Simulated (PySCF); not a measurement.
**Pa²⁺ (protactinium, charge +2) across methods**

[Rn] 5f1 6d2, one real determinant (an excited configuration). Computed with PySCF 2.14 in cc-pVDZ-X2C (9s8p6d4f1g, 100 functions), with the spin-free X2C one-electron Hamiltonian (Gaussian nucleus).

```tsv
method	E (hartree)	mean ε 6p β (eV)	mean ε 5f α (eV)	mean ε 6d α (eV)	Σ⟨r²⟩ (bohr²)	⟨S²⟩
r2SCAN	-27209.60	-37.497	-19.134	-16.254	65.74	3.754
UHF	-27202.35301	-42.311	-24.625	-19.392	65.79	3.759
LDA	-27194.31	-37.363	-18.851	-16.083	66.14	3.750
PBE	-27210.13	-36.996	-18.801	-16.088	65.93	3.751
```

Q: Estimate the same row for PBE0.

A: E (hartree) = -27209.57; mean ε 6p β (eV) = -38.615; mean ε 5f α (eV) = -20.458; mean ε 6d α (eV) = -17.047; Σ⟨r²⟩ (bohr²) = 65.59; ⟨S²⟩ = 3.752.

⟨L²⟩ = 23.85 against 42 for a pure I term, so this real determinant mixes terms. Spin-orbit coupling, absent here, splits the open shell strongly.
